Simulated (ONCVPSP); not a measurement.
**Cutoff test, thallium, ONCV**

| Item | Value |
| --- | --- |
| Element | Tl |
| Generator | ONCVPSP 4.0.1 |
| Type | optimised norm-conserving Vanderbilt (ONCV) |
| Functional | LDA (Perdew-Wang 92) |
| Relativity | scalar-relativistic |
| Frozen core | [Kr] 4d10 4f14 |
| Valence charge | 21 |
| Reference configuration | 5s2 5p6 5d10 6s2 6p1 |
| Partial waves | 5s+6s: rc 1.45 bohr, ncon 3, nbas 7, qcut 6.6 1/bohr, 2 projectors; 5p+6p: rc 1.60 bohr, ncon 4, nbas 9, qcut 9.1 1/bohr, 2 projectors; 5d: rc 1.50 bohr, ncon 5, nbas 9, qcut 9.2 1/bohr, 2 projectors, debl 2 Ha |
| Local potential | polynomial inside 1.05 bohr (lpopt 5, dvloc0 1 Ha) |
| Core correction | Teter function, fcfact 4, rcfact 1.2 |

Q: For each optimised wave give the share of its norm inside rc, the residual kinetic energy above qcut (Ha) and the cutoffs (Ha) for errors of 10, 1, 0.1 and 0.01 mHa per electron.

A:

```
         wave  norm inside rc  residual KE  10 mHa  1 mHa  0.1 mHa  0.01 mHa
           5s           0.965      1.7e-04     7.9   17.6     31.9      99.0
           6s           0.086      3.2e-04     7.6   18.8     35.9      88.9
           5p           0.944      2.7e-07    13.2   17.4     29.9      35.0
           6p           0.032      2.6e-07     9.7   13.6     26.5      33.7
           5d           0.646      1.0e-05    18.4   22.9     27.0      43.4
d projector 2           0.153      7.1e-06    18.4   23.1     27.1      40.8
```

The occupied waves need 23 Ha and 36 Ha for 1 and 0.1 mHa. Note: no bound ghost flagged; GHOST(+) flagged for s at 110.0 eV. 1 of 4 tests not solved or not reliable.

The ONCVPSP run behind this took 5.4 s of wall time on one thread (processor not recorded).
